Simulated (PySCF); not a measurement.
In(H)3(PH3) (H₆InP), SMILES P.[InH3] (of its parts, which are bonded in the computed structure), neutral, multiplicity 1.

Geometry optimised at B3LYP-D3(BJ)/def2-TZVP. The def2 effective core potentials stand for the cores of In; spin–orbit coupling is left out.

Method: B3LYP-D3(BJ)/def2-TZVP (PySCF).

Frequencies are harmonic and unscaled.

Modes within 1.5 cm⁻¹ of each other (mostly degenerate sets) share a row, with their intensities summed.

Computed harmonic wavenumbers and intensities:
| mode | ν (cm⁻¹) | IR (km/mol) | Raman (Å⁴/amu) | depolarisation | moving atoms (share of kinetic energy) |
|---|---|---|---|---|---|
| 1 | 87 | 0.0 | 0.0 | – | H 100 % |
| 2 | 143 | 9.0 | 0.2 | 0.07 | P 69 %, In 23 %, H 8 % |
| 3–4 | 180 | 0.9 | 3.3 | 0.75 | H 98 % |
| 5–6 | 403 | 15.8 | 26.3 | 0.75 | H 91 % |
| 7–9 | 597 | 643.2 | 45.5 | 0.75 | H 99 % |
| 10 | 1000 | 79.5 | 2.1 | 0.22 | H 92 % |
| 11–12 | 1130 | 14.5 | 30.2 | 0.75 | H 98 % |
| 13–14 | 1759 | 637.2 | 220.0 | 0.75 | H 99 % |
| 15 | 1774 | 20.7 | 382.3 | 0.03 | H 100 % |
| 16 | 2439 | 29.9 | 260.8 | 0.01 | H 98 % |
| 17–18 | 2455 | 37.8 | 264.6 | 0.75 | H 97 % |
